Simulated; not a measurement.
Someone meant to run the program with HF/3-21G on CH7FN3Nb (SMILES C[N]=[Nb]([NH2])([NH2])[F]), singlet, geometry from GFN2-xTB (such geometries of metal compounds can be far from the true shape) (all electrons, no relativity).

The input:
Input:
```yaml
crystal:
  periodic: [false, false, false]
  atoms:
    - {symbol: Nb, position_ang: [-0.15784722, 0.09029390, 0.26531268]}
    - {symbol: N, position_ang: [0.80800727, -0.49432567, -1.09655918]}
    - {symbol: C, position_ang: [1.67131531, -1.04679827, -2.06774546]}
    - {symbol: H, position_ang: [1.34897868, -0.76363955, -3.07638902]}
    - {symbol: H, position_ang: [2.69647913, -0.68563531, -1.91255176]}
    - {symbol: H, position_ang: [1.67415209, -2.14236731, -1.99362600]}
    - {symbol: F, position_ang: [0.42517029, -0.56858093, 1.94845894]}
    - {symbol: N, position_ang: [-1.97513030, -0.51118664, -0.21889167]}
    - {symbol: H, position_ang: [-2.77729967, -0.27823852, 0.37152640]}
    - {symbol: H, position_ang: [-2.31958734, -1.04568755, -1.01353813]}
    - {symbol: N, position_ang: [0.01578584, 2.04972426, 0.09398888]}
    - {symbol: H, position_ang: [0.53390688, 2.62606565, -0.56572682]}
    - {symbol: H, position_ang: [-0.47995758, 2.67598743, 0.73306189]}
basis:
  gaussian:
    orbitals_basis: 3-21G.json
hamiltonian:
  xc: hf
```
The basis file holds 3-21G in the JSON format of the Basis Set Exchange.

What the program printed (banner, timings and long lists left out):

```
Error: YAML parse error: error: line 19 column 5: unknown field `orbitals_basis`, expected one of orbitals, fitting, final_grid, nuclear_model, ghost_atoms, point_charges, symmetry_tolerance_ang, pivot_positions_ang, initial_orbitals, maximum_overlap, occupation
  --> <input>:19:5
   |
17 | basis:
18 |   gaussian:
19 |     orbitals_basis: 3-21G.json
   |     ^ unknown field `orbitals_basis`, expected one of orbitals, fitting, final_grid, nuclear_model, ghost_atoms, point_charges, symmetry_tolerance_ang, pivot_positions_ang, initial_orbitals, maximum_overlap, occupation
20 | hamiltonian:
21 |   xc: hf
   |
```

**Question.** What went wrong, and how is it mended?

**Answer.** A key is misspelt. The program stops before any SCF cycle: `Error: YAML parse error: error: line 19 column 5: unknown field 'orbitals_basis', expected one of orbitals, fitting, final_grid, nuclear_model, ghost_atoms, point_charges, symmetry_tolerance_ang, pivot_positions_ang, initial_orbitals, maximum_overlap, occupati`. Mend: orbitals.
Input:
```diff
   gaussian:
-    orbitals_basis: 3-21G.json
+    orbitals: 3-21G.json
 hamiltonian:
```
The mended run converges to -4038.97967 Eh.
